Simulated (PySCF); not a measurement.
Isomers of C8H12N2, one GFN2-xTB conformer each. Single-point energies are computed at PBE0/pcSseg-1 (PySCF, gas phase, no added dispersion term), electronic only.

Task: Rank them by PBE0/pcSseg-1 energy, lowest first (kcal/mol).
A. `[CH3:1][CH2:2][c:3]1[cH:4][cH:5][n:6][n:7]1[CH:8]1[CH2:9][CH2:10]1` with C1–C2–C3–C4 -94°, N6–N7–C8–C9 13°
B. `[CH:1]#[C:2][C@@H:3]([C:4]#[N:5])[CH2:6][CH2:7][CH2:8][NH:9][CH3:10]` with C2–C3–C6–C7 175°, C3–C6–C7–C8 -66°, C6–C7–C8–N9 70°, C7–C8–N9–C10 180°
C. `[CH2:1]=[CH:2][n:3]1[cH:4][cH:5][c:6]([CH:7]([CH3:8])[CH3:9])[n:10]1` with C1–C2–N3–C4 180°, C5–C6–C7–C8 -61°
D. `[CH3:1][c:2]1[cH:3][cH:4][c:5]([CH:6]([CH3:7])[CH3:8])[n:9][n:10]1` with C4–C5–C6–C7 119°
E. `[CH3:1][CH2:2][c:3]1[n:4][n:5][cH:6][c:7]([CH3:8])[c:9]1[CH3:10]` with C1–C2–C3–N4 -102°

Result: E (0.0), D (0.3), C (4.7), A (10.8), B (50.7).

As drawn, the lowest has an aromatic ring and an N–N linkage, which the highest lacks; the highest has a C≡N group, a C≡C bond and an N–H bond, which the lowest lacks. Neighbours under 2.5 kcal/mol apart (CCc1nncc(C)c1C and Cc1ccc(C(C)C)nn1) can change places with a better method, another conformer or zero-point energy. GFN2-xTB itself gives, in the same order: 0.0, 2.5, 2.8, 2.1, 61.6. Both levels put the same isomer lowest; measured from each level's own lowest isomer, the values differ by up to 10.9 kcal/mol (C#C[C@@H](C#N)CCCNC: 61.6 against 50.7).

Task: Which frontier levels, dipoles and rotational constants go with these structures?

Result: 
```
             SMILES  HOMO (eV, PBE0/pcSseg-1)  LUMO (eV)  dipole (D)       A, B, C (MHz)
     CCc1nncc(C)c1C                     -6.29      -1.00        4.91   2036, 1182, 807.9
   Cc1ccc(C(C)C)nn1                     -6.41      -1.25        3.66  3313, 794.4, 745.6
  C=Cn1ccc(C(C)C)n1                     -6.50      -0.51        1.69  3028, 772.6, 709.0
     CCc1ccnn1C1CC1                     -6.71       0.56        2.50   1883, 1206, 828.5
C#C[C@@H](C#N)CCCNC                     -6.84       0.52        4.25  1778, 769.7, 738.3
```

Task: As an exercise, what shares would exp(−E/RT) give at 2000 K from these electronic energies alone (no entropy, no degeneracies)?

Result: RT = 3.974 kcal/mol: CCc1nncc(C)c1C 43.6 %, Cc1ccc(C(C)C)nn1 40.1 %, C=Cn1ccc(C(C)C)n1 13.5 %, CCc1ccnn1C1CC1 2.9 %, C#C[C@@H](C#N)CCCNC under 0.1 %.

Run times: 5 timed runs behind this (PBE0/pcSseg-1 NMR shielding; inputs of 22 atoms) took 49 s to 3.2 min of wall time each (median 81 s), on one thread of Arm Neoverse N1 or Arm Neoverse V2 (where recorded). Some hosts were shared with other jobs, which can slow a run.
